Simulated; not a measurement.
The same substitution along the group F, Cl, Br.

Gas-phase electronic energies from the program, PBE0-D4/def2-TZVP geometries. CBS: MP2 limit from def2 TZ/QZ plus the TZ coupled-cluster correction, frozen cores. This one scheme is used for every species. Functionals use def2-TZVPP. For Br, Ga outer-core shells are correlated without core-valence functions, which leaves a few kJ/mol of doubt a bond. Scalar relativity is left out up to krypton. One conformer a species, not always the lowest.

```json
{"reaction": "`[CH3][Ga]([F])[F]` + `C[Si]O` → `CO[Si]C` + `[F][GaH][F]`", "CCSD(T)/CBS(def2) (eV)": "1.09"}
{"reaction": "`[CH3][Ga]([Cl])[Cl]` + `C[Si]O` → `CO[Si]C` + `[Cl][GaH][Cl]`", "CCSD(T)/CBS(def2) (eV)": "?"}
{"reaction": "`[CH3][Ga]([Br])[Br]` + `C[Si]O` → `CO[Si]C` + `[Br][GaH][Br]`", "CCSD(T)/CBS(def2) (eV)": "1.09"}
```

(1) Fill in the missing values. (Estimate.)

Largest T1 diagnostic: 0.015, for `[F][GaH][F]`.

Answers

(1) The program gave: `[CH3][Ga]([Cl])[Cl]` + `C[Si]O` → `CO[Si]C` + `[Cl][GaH][Cl]`: +1.08 eV.

Wall times of runs on species here (4 to 10 atoms): PBE0-D4/def2-TZVPP single point (8 runs), 0.65 to 3.8 s each; PBE0-D4/def2-TZVP vibrational analysis (8 runs), 9 s to 2.7 min each. They ran on 2 to 4 threads of Arm Neoverse V1 or Arm Neoverse V2 (where recorded). Some hosts were shared with other jobs. The program was a development build.
